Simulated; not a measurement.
Lr IV, 100 electrons, occupied as [Rn] 5f13 7p1 (not the ground configuration). Calculated with a radial shooting solver on a logarithmic mesh with Libxc functionals: scalar-relativistic Kohn-Sham, SCAN, spin-unpolarised, spherical densities, finite nucleus; meta-GGA in the generalised Kohn-Sham scheme; Fermi nuclear charge, rms radius 5.95 fm (estimated from 0.836 A^(1/3) + 0.57 fm).

Unscreened Slater integrals over Kohn-Sham orbitals (hartree).

integral      value
F0(7p,7p)   0.25599
F2(7p,7p)   0.14344
F0(7p,5f)   0.32892
F2(7p,5f)  0.057718
G2(7p,5f)  0.015323
G4(7p,5f)  0.013794
F0(7p,6p)   0.31658
F2(7p,6p)  0.086455
G0(7p,6p)  0.015379
G2(7p,6p)  0.021908
F0(7p,6s)   0.32389
G1(7p,6s)  0.028982
F0(5f,5f)   0.95335
F2(5f,5f)   0.47604
F4(5f,5f)   0.31245
F6(5f,5f)   0.23012
F0(5f,6p)   0.71330
F2(5f,6p)   0.30139
G2(5f,6p)   0.17804
G4(5f,6p)   0.13437
F0(5f,6s)   0.83483
G3(5f,6s)   0.24473
F0(6p,6p)   0.61889
F2(6p,6p)   0.34135
F0(6p,6s)   0.67873
G1(6p,6s)   0.41367
F0(6s,6s)   0.77104

Derived for the open shells (J is the average intra-shell exchange parameter used in DFT+U). 5f: F4/F2 = 0.656, F6/F2 = 0.483, J = (286 F2 + 195 F4 + 250 F6)/6435 = 0.03957 hartree. 7p: J = F2/5 = 0.02869 hartree.

Run time: the calculation behind this took 0.41 s of wall time on one thread (processor not recorded).
